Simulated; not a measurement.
Isolated molecules relaxed with PBE0-D4/def2-TZVP; ΔE leaves out vibrations. CBS: MP2 limit from def2 TZ/QZ plus the TZ coupled-cluster correction, frozen cores. This one scheme is used for every species. For Mg outer-core shells are correlated without core-valence functions, which leaves a few kJ/mol of doubt a bond. Each species was taken in one conformer, which may not be the lowest.

Consider the substitution at a C–Si bond: `C[SiH](F)Cl` + `[SH][Mg][SH]` → `C[S][Mg][SH]` + `F[SiH2]Cl`.

| species | CCSD(T)/CBS(def2) energy (Eh) |
| --- | --- |
| `C[SiH](F)Cl` | -889.24457 |
| `[SH][Mg][SH]` | -996.73763 |
| `C[S][Mg][SH]` | -1035.98627 |
| `F[SiH2]Cl` | -849.96195 |

(1) Work out ΔE.

Largest T1 diagnostic among the species: 0.010.

Results:

(1) ΔE = (-1035.98627) + (-849.96195) − (-889.24457) − (-996.73763) = 0.03398 Eh = +89.2 kJ/mol.

In def2-TZVPP, CCSD(T) changes the Hartree–Fock value by +4.0 kJ/mol (the triples alone add −0.7 kJ/mol) and MP2 changes it by +4.3 kJ/mol.

Wall times of runs on species here (5 to 8 atoms): PBE0-D4/def2-TZVPP single point (4 runs), 1.1 to 3.3 s each; PBE0-D4/def2-TZVP vibrational analysis (3 runs), 21 s to 1.7 min each. They ran on 2 to 4 threads of AMD EPYC 7R13 or Arm Neoverse V1 (where recorded). Some hosts were shared with other jobs. The program was a development build.
